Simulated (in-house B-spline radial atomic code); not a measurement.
Og. Computed with a B-spline radial atomic code. Model: all-electron spherical atom, spin shells full or empty, radial basis limit, no spin-orbit coupling, Breit or QED, empty-state partial waves extrapolated as (l+1/2)^-4, RPA, G0W0 and static COHSEX of the highest shell as one setting changes (uncorrelated shells keep exact exchange).

Without the two-electron picture change, core correlation of heavy ions comes too large.

Given: element Og; charge 0; filled core Rn; hamiltonian one-electron scalar X2C; mean-field start LDA VWN5; highest l of empty states 9; nuclear rms radius 6.1352 fm; highest mean-field shell 7p.

Shell: 5f 7 7, 6d 5 5, 7s 1 1, 7p 3 3 (electrons up and down).

```csv
lowest nl shells left uncorrelated,RPA correlation energy (hartree),G0W0 level (eV),G0W0 minus most complete (meV),COHSEX level (eV),linearised minus solved G0W0 (meV)
0,-11.693,-11.019,0,-13.389,-79.8
1,-11.146,-11.019,0.1,-13.389,-79.8
2,-10.868,-11.019,0.1,-13.389,-79.8
3,-10.13,-11.019,0.2,-13.389,-79.8
4,-9.9132,-11.019,0.1,-13.389,-79.8
5,-9.2325,-11.02,-0.8,-13.391,-79.8
6,?,?,?,?,?
7,?,?,?,?,?
8,-7.2717,-11.023,-3.6,-13.398,-80
9,-6.1847,-11.019,0.1,-13.392,-79.8
10,-4.5684,-11.008,10.5,-13.371,-79.2
11,-4.4165,-11.009,9.5,-13.376,-79.2
12,-3.9106,-11.017,2,-13.395,-79.7
13,-2.9923,-11.005,13.5,-13.373,-79
14,-2.8054,-11.024,-5,-13.41,-80.1
15,-1.3308,-10.942,76.7,-13.243,-75.5
16,-0.97226,-10.927,92,-13.225,-74.8
17,-0.27664,-10.747,272.1,-12.828,-66.6
18,-0.20444,-10.793,226.2,-12.892,-70
```

Question: What follows for lowest nl shells left uncorrelated = 6?

Answer: RPA correlation energy -8.068 hartree; G0W0 level -11.019 eV; G0W0 minus most complete 0.3 meV; COHSEX level -13.388 eV; linearised minus solved G0W0 -79.8 meV.

Question: What follows for lowest nl shells left uncorrelated = 7?

Answer: RPA correlation energy -7.8732 hartree; G0W0 level -11.019 eV; G0W0 minus most complete -0.4 meV; COHSEX level -13.39 eV; linearised minus solved G0W0 -79.8 meV.

Run times: 19 timed runs behind this took 1.9 to 18 s of wall time each (median 8.4 s), on one thread of Arm Neoverse N1. The hosts were shared with other jobs, which can slow a run.
